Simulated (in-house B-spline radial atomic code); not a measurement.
Cn. Computed with a B-spline radial atomic code. Model: all-electron spherical atom, spin shells full or empty, radial basis limit, no spin-orbit coupling, Breit or QED, empty-state partial waves extrapolated as (l+1/2)^-4, RPA, G0W0 and static COHSEX of the highest shell as one setting changes (uncorrelated shells keep exact exchange).

Empty levels are discrete states of a finite basis, so the steps are uneven.

Without the two-electron picture change, core correlation of heavy ions comes too large.

Given: element Cn; charge 0; filled core Rn; hamiltonian one-electron scalar X2C; mean-field start PBE0; highest l of empty states 9; nuclear rms radius 6.0716 fm; lowest nl shells left uncorrelated 14; highest mean-field shell 6d; box radius 40 bohr.

Shell: 5f 7 7, 6d 5 5, 7s 1 1 (electrons up and down).

```csv
highest empty level kept (hartree),RPA correlation energy (hartree),G0W0 level (eV),G0W0 minus most complete (meV),COHSEX level (eV),linearised minus solved G0W0 (meV)
1,-0.22762,-11.61,1615.4,-11.981,-16.7
2,-0.41735,-11.818,1407.2,-12.624,-19.3
3.5,-0.8397,-12.205,1020,-13.717,-26.4
6,-1.2282,-12.468,756.8,-14.39,-32.5
10,?,?,?,?,?
18,-1.8623,-13.005,219.8,-15.842,-47.4
30,-2.032,-13.12,105.1,-16.163,-51.1
60,?,?,?,?,?
120,-2.2685,-13.214,11.2,-16.461,-54.3
250,-2.2948,-13.223,2.4,-16.503,-54.6
600,-2.2998,-13.225,0.5,-16.512,-54.6
2000,-2.3012,-13.225,0,-16.514,-54.6
```

(1) What follows for highest empty level kept = 60?

(2) What follows for highest empty level kept = 10?

Results:

(1) RPA correlation energy -2.1854 hartree; G0W0 level -13.19 eV; G0W0 minus most complete 35.4 meV; COHSEX level -16.369 eV; linearised minus solved G0W0 -53.4 meV.

(2) RPA correlation energy -1.5926 hartree; G0W0 level -12.749 eV; G0W0 minus most complete 475.7 meV; COHSEX level -15.156 eV; linearised minus solved G0W0 -39.8 meV.

Time and hardware: 12 timed runs behind this needed 2.5 to 3.3 s of wall time each (median 2.9 s), on one thread of Arm Neoverse N1. The hosts were shared with other jobs, which can slow a run.
